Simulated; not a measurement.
Ionisation ladder of beryllium, from Be to Be3+. Each ion is in the ground configuration listed by NIST, and IE = E(next ion) - E(this ion), with E = 0 for the bare nucleus. Method: non-relativistic Kohn-Sham, r2SCAN, spin-unpolarised, spherical densities, point nucleus; meta-GGA in the generalised Kohn-Sham scheme; computed with a radial shooting solver on a logarithmic mesh with Libxc functionals.

\begin{tabular}{lrrrrrrrrr}
species & configuration & E (hartree) & IE, Delta-SCF (eV) & -e(HOMO) (eV) & HOMO & <r> HOMO (bohr) & IE, NIST (eV) & kind & error (eV) \\ \hline
Be & [He] 2s2 & -14.64909 & 9.606 & 5.746 & 2s & 2.62 & 9.323 & exp. & +0.283 \\
Be+ & [He] 2s1 & -14.29608 & 17.375 & 13.639 & 2s & 2.32 & 18.211 & exp. & -0.836 \\
Be2+ & [He] & -13.65755 & 160.48 & 134.52 & 1s & 0.416 & 153.90 & theory & +6.6 \\
Be3+ & 1s1 & -7.76020 & 211.17 & 186.87 & 1s & 0.383 & 217.72 & theory & -6.6 \\
\end{tabular}

Reference values: NIST Atomic Spectra Database (exp. = measured, semi-emp. = semi-empirical, theory = theoretical value adopted there). The ionisation energy per charge of the ion left behind rises most, in proportion, at Be2+ ([He]), from 8.688 to 53.492 eV. Spin polarisation and multiplet splitting are left out, so open shells lie too high by an amount that depends on their filling.

Beside tabulated values, note that spin-unpolarised runs miss the spin-polarisation part of the exchange energy of open shells.

Cost: 4 timed runs behind this took 0.01 to 2.5 s of wall time each, on one thread (processor not recorded).
